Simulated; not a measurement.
Species: CH12N2Si3, charge 0, multiplicity 1. 
Geometry from a B3LYP-D3(BJ)/def2-TZVP optimisation:
SMILES: C[SiH](N[SiH3])N[SiH3]
```xyz
18

Si    -0.3525    -0.4492     0.9978
C     -0.0815     1.1811     1.8642
N      1.0381    -0.7347     0.0102
Si     2.4735     0.2126    -0.1831
N     -1.7423    -0.4658    -0.0314
Si    -1.8046     0.1195    -1.6578
H     -0.5715    -1.5196     2.0040
H     -0.9379     1.4103     2.5016
H      0.8094     1.1626     2.4963
H      0.0252     1.9976     1.1466
H      1.0216    -1.5885    -0.5309
H      3.2133     0.3737     1.0929
H      3.3417    -0.4846    -1.1599
H      2.1708     1.5739    -0.6861
H     -2.5867    -0.8789     0.3366
H     -3.2208     0.3761    -2.0134
H     -1.2510    -0.8402    -2.6471
H     -1.0250     1.3738    -1.7723
```

Quantity: atomisation energy (electronic, to ground-state atoms), in kJ/mol. Valence correlation only, unless marked. UHF or UKS for open shells. No spin-orbit coupling. Non-relativistic. The coupled-cluster limit lacks core correlation, which all-electron functionals hold. CBS marks a two-point X^-3 extrapolation of the correlation energy; Hartree-Fock from the larger set. [CCSD(T)-MP2]/basis is that difference in the basis named.

```tsv
level	program	atomisation energy (kJ/mol)
HF/STO-3G	unnamed code	5651.5
HF/cc-pV(D+d)Z	unnamed code	4403.4
```

Problem. Estimate the value at RI-MP2/CBS(aug-cc-pV(T+d)Z,aug-cc-pV(Q+d)Z)+[CCSD(T)-MP2]/aug-cc-pV(T+d)Z as computed with an electronic-structure code.

Solution. 6166.8 kJ/mol
